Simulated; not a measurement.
Charge is removed step by step from the 4s level of the berkelium ion Bk3+, starting from [Rn] 5f8. Calculated with a radial shooting solver on a logarithmic mesh with Libxc functionals: scalar-relativistic Kohn-Sham, r2SCAN, spin-unpolarised, spherical densities, finite nucleus; meta-GGA in the generalised Kohn-Sham scheme; Fermi nuclear charge, rms radius 5.82 fm (estimated from 0.836 A^(1/3) + 0.57 fm).

\begin{tabular}{lrrr}
removed (e) & E - E(0) (eV) & eigenvalue (eV) & E minus straight line (eV) \\ \hline
0 & 0.000 & -1745.6 & 0.000 \\
0.125 & 218.14 & -1750.9 & -2.371 \\
0.25 & 436.95 & -1756.3 & -4.072 \\
0.375 & 656.43 & -1761.7 & -5.100 \\
0.5 & 876.59 & -1767.2 & -5.450 \\
0.625 & 1097.4 & -1772.6 & -5.119 \\
0.75 & 1319.0 & -1778.1 & -4.103 \\
0.875 & 1541.2 & -1783.7 & -2.398 \\
1 & 1764.1 & -1789.2 & 0.000 \\
\end{tabular}

Removing the whole electron costs 1764.1 eV by Delta-SCF, against 1745.6 eV from minus the eigenvalue at the starting occupation. Slater's transition state (half an electron removed) gives 1767.2 eV. Integrating minus the eigenvalue over the occupation (Janak's theorem) gives 1767.2 eV. In this scalar-relativistic scheme the density is built from large components alone, so the theorem holds only approximately. The mean slope of the eigenvalue, de/dn, is 43.6 eV per electron.

Run times: 9 timed runs behind this took 0.21 to 0.22 s of wall time each (median 0.21 s), on one thread (processor not recorded).
